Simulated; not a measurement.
# Ligand exchange: GeH2(CH3)F + LiSH → GeH2(CH3)(SH) + LiF

Species: GeH2(CH3)F, singlet; LiSH `[Li][SH]`, singlet; GeH2(CH3)(SH), singlet; LiF, singlet. The partners trade F for SH: Ge–F and Li–SH bonds give way to Ge–SH and Li–F.

Shapes, held fixed at every level: PBE0-D4/def2-TZVP. Flexible molecules stand in one conformer, not always the lowest. Programs: an electronic-structure code. The zero-point and thermal change to 298 K, harmonic and unscaled (PBE0-D4/def2-TZVP), is +2.6 kJ/mol.

```json
{"level": "PBE-D4/def2-TZVPP", "kind": "GGA", "ΔH(298 K) (kJ/mol)": "-37.8", "less CCSD(T)/def2-TZVPP": "-12.4", "core time (sum over the molecules)": "10 s"}
{"level": "B3LYP-D4/def2-TZVPP", "kind": "global hybrid", "ΔH(298 K) (kJ/mol)": "-33.9", "less CCSD(T)/def2-TZVPP": "-8.5", "core time (sum over the molecules)": "16 s"}
{"level": "wB97M-V/def2-TZVPP", "kind": "range-separated hybrid", "ΔH(298 K) (kJ/mol)": "-26.5", "less CCSD(T)/def2-TZVPP": "-1.1", "core time (sum over the molecules)": "44 s"}
{"level": "B2PLYP/def2-TZVPP", "kind": "double hybrid", "ΔH(298 K) (kJ/mol)": "-27.8", "less CCSD(T)/def2-TZVPP": "-2.4", "core time (sum over the molecules)": "19 s"}
{"level": "MP2/def2-TZVPP", "kind": "perturbation theory", "ΔH(298 K) (kJ/mol)": "-31.8", "less CCSD(T)/def2-TZVPP": "-6.4", "core time (sum over the molecules)": "–"}
{"level": "CCSD(T)/def2-SVP", "kind": "coupled cluster or CI", "ΔH(298 K) (kJ/mol)": "-28.7", "less CCSD(T)/def2-TZVPP": "-3.3", "core time (sum over the molecules)": "14 s"}
{"level": "CCSD/def2-TZVPP", "kind": "coupled cluster or CI", "ΔH(298 K) (kJ/mol)": "-23.2", "less CCSD(T)/def2-TZVPP": "+2.2", "core time (sum over the molecules)": "–"}
{"level": "CCSD(T)/def2-TZVPP", "kind": "coupled cluster or CI", "ΔH(298 K) (kJ/mol)": "-25.4", "less CCSD(T)/def2-TZVPP": "0.0", "core time (sum over the molecules)": "2 min"}
```

The highest level, CCSD(T)/def2-TZVPP, gives ΔH(298 K) = -25.4 kJ/mol; the levels span -37.8 to -23.2. The column of differences is taken from that level and isn't an error. No measured value is set beside it here. Relativity is left out for Ge unless named. Correlated rows may include outer-core shells of Ge, Li, which these sets cover unevenly. Core time is wall time times threads, on shared x86 and Arm servers, and rough.

Run times: 28 timed runs behind this (inputs of 2 to 9 atoms) needed 0.25 to 91 s of wall time each (median 2.6 s), on 2 threads of AMD EPYC 7R13 (where recorded), plus one NVIDIA H100 GPU for one of the runs. For example: PBE-D4/def2-TZVPP single point (4 runs), 0.46 to 2.1 s each on 2 threads; B3LYP-D4/def2-TZVPP single point (4 runs), 0.56 to 4 s each on 2 threads; CCSD(T)/def2-TZVPP single point (4 runs), 0.89 to 52 s each on 2 threads, plus one NVIDIA H100 GPU for one of the runs; PBE0-D4/def2-TZVP vibrational analysis (4 runs), 3.4 to 91 s each on 2 threads. Each time covers all that its run computed. Some hosts and some GPUs were shared with other jobs. The program was a development build.
